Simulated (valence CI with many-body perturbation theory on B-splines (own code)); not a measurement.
## Th XVII: E2, M1 decay

Level of theory: valence CI with perturbative core correlation (CI+MBPT): six valence electrons over a frozen Dirac-Fock core [Xe] 4f14, radial functions for each j: 7 s, 7 p, 8 d, 6 f, 4 g, 1 h, with the one-electron correlation potential Σ1 (screened to all orders), the two-electron term Σ2, the three-electron term Σ3, Breit, model QED; selected single and double excitations, second order for the rest, scaled by the run's own slope (own B-spline code, finite nucleus).

No measured levels were compared; by estimate terms of the open shell hold to 2 to 4 % of their energy, and close levels can change places. Core correlation moves these levels by up to 2600 cm⁻¹, and in measured spectra 5 to 20 % of such shifts remained as error; rates that hang on mixing are uncertain with them. Not all symmetries were solved, so the list stops early. Among the levels kept, up to 670 cm⁻¹ of a level comes from second order outside the variational space, and about a tenth of that is noise between levels of different J, which matters for small intervals. Only levels of the ground parity were solved; by the run's estimate the other parity begins above the list, which can be wrong where configurations are misplaced.

Lines 1 to 5 of 5 in falling wavelength, among levels below 7.229 eV, chosen from the decays that carry over 1 % of a level's rate. Wavelengths and rates use the calculated energies, so an error of 2000 cm⁻¹ moves a line at 8930 Å by 18 % and its rate by three times that or more. Electric multipoles are in the length gauge, E1 and E2 with the static RPA response of the core. Weak lines are less certain than strong ones. Lines between different terms over intervals too small for the method are left out, as are lines whose strength nearly cancels.

Levels are named by their leading jj configuration (3d3/2^4 stands for four electrons in 3d with j = 3/2), which in mixed levels can hold well under half, so a name can repeat and another be missing.

| λ vac (Å) | Upper | Lower | Type | A (s⁻¹) | Branch % |
| --- | --- | --- | --- | --- | --- |
| 8930 | (5d3/2^4 5d5/2^2) J=2 | (5d3/2^4 5d5/2^2) J=4 | E2 | 1.59e-03 | 100.0 |
| 4227 | (5d3/2^4 5d5/2^2) J=0 | (5d3/2^4 5d5/2^2) J=2 | E2 | 2.26e-01 | 100.0 |
| 2511 | (5d3/2^3 5d5/2^3) J=3 | (5d3/2^4 5d5/2^2) J=2 | M1 | 7.61e+02 | 20.6 |
| 1960 | (5d3/2^3 5d5/2^3) J=3 | (5d3/2^4 5d5/2^2) J=4 | M1 | 2.94e+03 | 79.4 |
| 1763 | (5d3/2^3 5d5/2^3) J=4 | (5d3/2^4 5d5/2^2) J=4 | M1 | 3.93e+03 | 100.0 |

Timing: the run behind this needed 38 min on one thread of Intel Xeon at 2.3 GHz. The host was shared, so the time is rough.
